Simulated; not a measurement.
Start from `CO[SiH](Cl)C#N` and change one element to get `CO[SiH](F)C#N`.

PBE0-D4/def2-TZVP geometries, multiplicity 1. Each molecule was computed in one conformer, which needn't be the lowest.

```csv
property,`CO[SiH](Cl)C#N`
HOMO energy (PBE0/def2-TZVPP) / eV,-9.33
HOMO–LUMO gap (PBE/def2-TZVPP) / eV,5.80
size of the dipole moment (ωB97M-V/def2-TZVPP) / D,2.89
HOMO energy (PBE/def2-TZVPP) / eV,-7.75
HOMO–LUMO gap (ωB97M-V/def2-TZVPP) / eV,12.79
HOMO–LUMO gap (PBE0/def2-TZVPP) / eV,8.34
```

**Question.** Give the same properties after the change, and the shifts. (Estimate.)

**Answer.** The program gave:
| property | `CO[SiH](F)C#N` | shift |
| --- | --- | --- |
| HOMO energy (PBE0/def2-TZVPP) / eV | -9.48 | -0.15 |
| HOMO–LUMO gap (PBE/def2-TZVPP) / eV | 5.99 | 0.19 |
| size of the dipole moment (ωB97M-V/def2-TZVPP) / D | 2.84 | -0.05 |
| HOMO energy (PBE/def2-TZVPP) / eV | -7.88 | -0.13 |
| HOMO–LUMO gap (ωB97M-V/def2-TZVPP) / eV | 13.06 | 0.27 |
| HOMO–LUMO gap (PBE0/def2-TZVPP) / eV | 8.57 | 0.23 |

With PBE0 the HOMO falls by 0.15 eV and the LUMO rises by 0.09 eV, so the gap widens by about 0.24 eV. PBE moves the HOMO by -0.13 eV and ωB97M-V by -0.20 eV. Dipoles are sizes alone; their direction can turn.

Positive LUMOs are unbound, so they and the gaps depend on the basis.

Wall-clock times of runs on species here (10 atoms): PBE0-D4/def2-TZVPP single point (2 runs), 3.1 to 3.9 s each; B97M-V/def2-TZVPP single point (2 runs), 10 to 12 s each; PBE0-D4/def2-TZVP relaxation (2 runs), 34 to 60 s each; PBE0-D4/def2-TZVP vibrational analysis (2 runs), 2.8 to 3 min each. They ran on 4 threads of Arm Neoverse V1. The hosts were shared, and the program was a development build.
